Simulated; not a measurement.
Rf41+, configuration [Kr] 4d10 4f14 5s2 5p1 (not the ground configuration).

All-electron calculation, scalar-relativistic Kohn-Sham, r2SCAN, spin-unpolarised, spherical densities, finite nucleus; meta-GGA in the generalised Kohn-Sham scheme; Fermi nuclear charge, rms radius 5.95 fm (estimated from 0.836 A^(1/3) + 0.57 fm). Program: a radial shooting solver on a logarithmic mesh with Libxc functionals.

Energy parts (hartree):
total: -37591.8321
kinetic: 47224.9657
electron-nucleus: -94314.9736
Hartree: 10030.1985
exchange-correlation: -532.0227

Orbitals (lengths in bohr, moments of r in powers of bohr; r(max) is where P^2 peaks; r(90%) holds 90 % of the orbital's charge):
1s: occ. 2; eigenvalue (hartree) -5854.189; r(90%) 0.0211; <r> 0.01124; r(max) 0.006350; <r^2> 0.0001811
2s: occ. 2; eigenvalue (hartree) -1195.430; r(90%) 0.0741; <r> 0.04709; r(max) 0.03945; <r^2> 0.002657
2p: occ. 6; eigenvalue (hartree) -953.3362; r(90%) 0.0751; <r> 0.04574; r(max) 0.03519; <r^2> 0.002574
3s: occ. 2; eigenvalue (hartree) -352.7433; r(90%) 0.179; <r> 0.1219; r(max) 0.1127; <r^2> 0.01705
3p: occ. 6; eigenvalue (hartree) -287.0358; r(90%) 0.193; <r> 0.1291; r(max) 0.1188; <r^2> 0.01938
3d: occ. 10; eigenvalue (hartree) -240.7559; r(90%) 0.183; <r> 0.1183; r(max) 0.09786; <r^2> 0.01634
4s: occ. 2; eigenvalue (hartree) -132.9804; r(90%) 0.369; <r> 0.2589; r(max) 0.2488; <r^2> 0.07556
4p: occ. 6; eigenvalue (hartree) -111.2750; r(90%) 0.407; <r> 0.2829; r(max) 0.2714; <r^2> 0.09072
4d: occ. 10; eigenvalue (hartree) -93.34643; r(90%) 0.425; <r> 0.2897; r(max) 0.2727; <r^2> 0.09616
4f: occ. 14; eigenvalue (hartree) -76.02161; r(90%) 0.415; <r> 0.2742; r(max) 0.2302; <r^2> 0.08619
5s: occ. 2; eigenvalue (hartree) -65.79125; r(90%) 0.675; <r> 0.4849; r(max) 0.4832; <r^2> 0.2621
5p: occ. 1; eigenvalue (hartree) -57.50116; r(90%) 0.740; <r> 0.5302; r(max) 0.5313; <r^2> 0.3142

The highest occupied level is 5p at -1564.7 eV. The electron density at the nucleus is 1.951e+07 e/bohr^3 (large components only). The density falls to 0.001 e/bohr^3 at r = 1.13 bohr.

Timing: the calculation behind this needed 0.13 s (wall time) on one thread (processor not recorded).
